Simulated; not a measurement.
The numbers below are computed, except where a source is named.
Initial-state core-level shifts of neutral radium when its valence configuration changes from [Rn] 7s2. Code: a radial shooting solver on a logarithmic mesh with Libxc functionals. Model: scalar-relativistic Kohn-Sham, PBE, spin-polarised, spherical densities, finite nucleus; open shells are filled with parallel spins first (spin-orbit coupling, left out, can overturn this in heavy ions); Fermi nuclear charge, rms radius 5.7211 fm. Shifts are changes of the shell-averaged eigenvalues in eV (positive: less bound); the change of the density at the nucleus, which sets a Mossbauer isomer shift, is in e/bohr^3, on a base of 4.848e+06.

valence          2p      3p      4p      5s  density at nucleus
6d1 7s1      +0.615  +0.612  +0.610  +0.611               -82.9
6d0.5 7s1.5  +0.290  +0.289  +0.288  +0.289               -43.3
5f1 7s1      -3.026  -3.012  -3.010  -2.997               -58.5
7p2          -2.538  -2.544  -2.544  -2.537              -157.3
6d1.5 7s0.5  +0.801  +0.797  +0.794  +0.797              -124.6

Timing: 6 timed runs behind this needed 0.25 to 0.65 s of wall time each (median 0.26 s), on one thread (processor not recorded).
